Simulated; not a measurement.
Consider the formal exchange of groups at the In–N bond: `[CH3][In]([NH2])[OH]` + CH₄ → `[CH3][In]([CH3])[OH]` + NH₃.

Gas-phase electronic energies from the program, PBE0-D4/def2-TZVP geometries. CCSD(T)/CBS is the MP2 limit (def2-TZVPP, def2-QZVPP) plus CCSD(T) − MP2 in def2-TZVPP, frozen cores. This one scheme is used for every species. Functionals use def2-TZVPP. Elements past krypton have def2 core potentials. For In outer-core shells are correlated without core-valence functions, which leaves a few kJ/mol of doubt a bond. One conformer a species, not always the lowest.

| species | RPA@PBE/def2-TZVPP energy (Eh) |
| --- | --- |
| `[CH3][In]([NH2])[OH]` | -361.35566 |
| CH₄ | -40.56347 |
| `[CH3][In]([CH3])[OH]` | -345.30940 |
| NH₃ | -56.59828 |

(1) Work out ΔE.

Largest T1 diagnostic among the species: 0.015.

Answers

(1) ΔE = (-345.30940) + (-56.59828) − (-361.35566) − (-40.56347) = 0.01145 Eh = +7.2 kcal/mol. CCSD(T)/CBS gives +8.0 kcal/mol.

In def2-TZVPP, CCSD(T) changes the Hartree–Fock value by −2.0 kcal/mol (the triples alone add −0.1 kcal/mol) and MP2 changes it by −1.9 kcal/mol. Leaving LDA and LC-ωPBE aside and taking each functional with its dispersion term where it has one, the values, not all of them listed here, spread over 1.6 kcal/mol, from HSE06-D4 to CAM-B3LYP-D4.

Wall-clock times of runs on species here (4 to 11 atoms): PBE0-D4/def2-TZVPP single point (4 runs), 0.25 to 2.1 s each; PBE0-D4/def2-TZVP vibrational analysis (4 runs), 1.7 to 97 s each. They ran on 2 to 4 threads of AMD EPYC 7R13 or Arm Neoverse V2 (where recorded). Some hosts were shared with other jobs. The program was a development build.
